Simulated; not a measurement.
Reactions of CH10B2Si2, SMILES `B[SiH](B)[SiH2]C`.

Isolated molecules relaxed with PBE0-D4/def2-TZVP; ΔE leaves out vibrations. CCSD(T)/CBS adds triple-zeta CCSD(T) − MP2 to the extrapolated MP2 energy (def2 sets, frozen cores). This one scheme is used for every species. Functionals use def2-TZVPP. For As outer-core shells are correlated without core-valence functions, which leaves a few kJ/mol of doubt a bond. Scalar relativity is left out up to krypton. One conformer a species, not always the lowest.

```
                                                          reaction  CCSD(T)/CBS(def2) (kJ/mol)
                `B[SiH](B)[SiH2]C` + PH₃ → `C[SiH2]P` + `B[SiH2]B`                          -2
     `B[SiH](B)[SiH2]C` + `O[AsH2]` → `C[SiH2][AsH]O` + `B[SiH2]B`                           ?
    `B[SiH](B)[SiH2]C` + `CC(=O)O` → `C[SiH2]OC(C)=O` + `B[SiH2]B`                         -69
    `B[SiH](B)[SiH2]C` + `O[SiH3]` → `C[SiH2]O[SiH3]` + `B[SiH2]B`                         -94
`B[SiH](B)[SiH2]C` + `BN[SiH3]` → `BN([SiH3])[SiH2]C` + `B[SiH2]B`                         -30
```

(1) Fill in the missing values. (Estimate.)

Largest T1 diagnostic: 0.015, for `B[SiH2]B`.

## Answers

(1) Computed: `B[SiH](B)[SiH2]C` + `O[AsH2]` → `C[SiH2][AsH]O` + `B[SiH2]B`: -8.3 kJ/mol.

Wall-clock times of runs on species here: PBE0-D4/def2-TZVP vibrational analysis (9 runs), 8.5 s to 6.1 min each. They ran on 2 to 4 threads of various AMD EPYC and Arm Neoverse processors (where recorded), plus one NVIDIA H100 GPU for one of the runs. Some shared hosts and GPUs; development build.
